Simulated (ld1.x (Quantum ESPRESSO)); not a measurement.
# Scattering properties, ultrasoft potential for bromine

ld1.x (Quantum ESPRESSO) 7.5 input, shortened:

```
&input
   title='Br', zed=35., rel=2, dft='PZ', iswitch=3,
   config='[Ar] 3d10 4s2 4p5', rel_dist='average'
 /
 &inputp
   pseudotype=3, tm=.true., lloc=-1, rcloc=1.15,
   nlcc=.true., new_core_ps=.true., rcore=1.15,
   which_augfun='PSQ', rmatch_augfun_nc=.true.
 /
6
4S  1  0   2.00   0.00  1.15  1.50  0.0
4S  1  0   0.00  -1.20  1.15  1.50  0.0
4P  2  1   5.00   0.00  1.05  1.40  0.0
4P  2  1   0.00  -0.15  1.05  1.40  0.0
3D  3  2  10.00   0.00  1.15  1.20  0.0
3D  3  2   0.00  -1.90  1.15  1.20  0.0
 &test
   configts(1)='3d10 4s2 4p5'
 /
```

Open shells are filled in proportion to 2j + 1 (rel_dist='average').

The phase is arctan(r·u′/u) with u = r·R(r), unwrapped; energies in Ry, scanned from -7 to 5 Ry. A pole is an energy at which the radial function vanishes at the test radius. The pseudo phase is shifted by a multiple of π to meet the all-electron one at the reference energy, and phase errors are pseudo minus all-electron; the curves can meet again beyond the range given. Levels narrower than the energy grid can be missing from the lists of poles.

Task: For each channel, where are the poles, and over which energies does the pseudopotential scatter like the atom?

Result:

```json
{"channel": "s", "radius (bohr)": "1.65", "reference energy (Ry)": "-1.49", "poles, all-electron": "2.94", "poles, pseudo": "2.09, 3.01", "unbroken range about the reference energy with phases within 0.05 rad": "below 2.1", "phase error 1 Ry above the reference energy (rad)": "-0.000"}
{"channel": "p1/2", "radius (bohr)": "1.65", "reference energy (Ry)": "-0.61", "poles, all-electron": "4.79", "poles, pseudo": "4.33", "unbroken range about the reference energy with phases within 0.05 rad": "below 4.7", "phase error 1 Ry above the reference energy (rad)": "-0.000"}
{"channel": "p3/2", "radius (bohr)": "1.65", "reference energy (Ry)": "-0.58", "poles, all-electron": "none", "poles, pseudo": "2.66", "unbroken range about the reference energy with phases within 0.05 rad": "below 2.6", "phase error 1 Ry above the reference energy (rad)": "-0.000"}
{"channel": "d3/2", "radius (bohr)": "1.65", "reference energy (Ry)": "-4.97", "poles, all-electron": "-4.86", "poles, pseudo": "-4.86", "unbroken range about the reference energy with phases within 0.05 rad": "the whole range", "phase error 1 Ry above the reference energy (rad)": "-0.000"}
{"channel": "d5/2", "radius (bohr)": "1.65", "reference energy (Ry)": "-4.89", "poles, all-electron": "-4.77", "poles, pseudo": "-4.77", "unbroken range about the reference energy with phases within 0.05 rad": "the whole range", "phase error 1 Ry above the reference energy (rad)": "-0.000"}
```

Phases in the d3/2 channel:

```json
{"E (Ry)": "-7.00", "all-electron": "1.323", "pseudo": "1.323"}
{"E (Ry)": "-6.48", "all-electron": "1.305", "pseudo": "1.305"}
{"E (Ry)": "-5.96", "all-electron": "1.274", "pseudo": "1.274"}
{"E (Ry)": "-5.44", "all-electron": "1.181", "pseudo": "1.181"}
{"E (Ry)": "-4.92", "all-electron": "-1.465", "pseudo": "-1.465"}
{"E (Ry)": "-4.40", "all-electron": "-1.758", "pseudo": "-1.758"}
{"E (Ry)": "-3.88", "all-electron": "-1.809", "pseudo": "-1.809"}
{"E (Ry)": "-3.36", "all-electron": "-1.840", "pseudo": "-1.840"}
{"E (Ry)": "-2.84", "all-electron": "-1.867", "pseudo": "-1.867"}
{"E (Ry)": "-2.32", "all-electron": "-1.895", "pseudo": "-1.895"}
{"E (Ry)": "-1.80", "all-electron": "-1.928", "pseudo": "-1.928"}
{"E (Ry)": "-1.28", "all-electron": "-1.966", "pseudo": "-1.966"}
{"E (Ry)": "-0.76", "all-electron": "-2.016", "pseudo": "-2.016"}
{"E (Ry)": "-0.24", "all-electron": "-2.080", "pseudo": "-2.081"}
{"E (Ry)": "0.28", "all-electron": "-2.171", "pseudo": "-2.171"}
{"E (Ry)": "0.80", "all-electron": "-2.305", "pseudo": "-2.306"}
{"E (Ry)": "1.32", "all-electron": "-2.515", "pseudo": "-2.517"}
{"E (Ry)": "1.84", "all-electron": "-2.849", "pseudo": "-2.856"}
{"E (Ry)": "2.36", "all-electron": "-3.314", "pseudo": "-3.325"}
{"E (Ry)": "2.88", "all-electron": "-3.763", "pseudo": "-3.775"}
{"E (Ry)": "3.40", "all-electron": "-4.073", "pseudo": "-4.083"}
{"E (Ry)": "3.92", "all-electron": "-4.267", "pseudo": "-4.276"}
{"E (Ry)": "4.44", "all-electron": "-4.392", "pseudo": "-4.400"}
{"E (Ry)": "4.96", "all-electron": "-4.478", "pseudo": "-4.485"}
```

Run time: the calculation behind this took 1.5 s of wall time on one thread (processor not recorded).
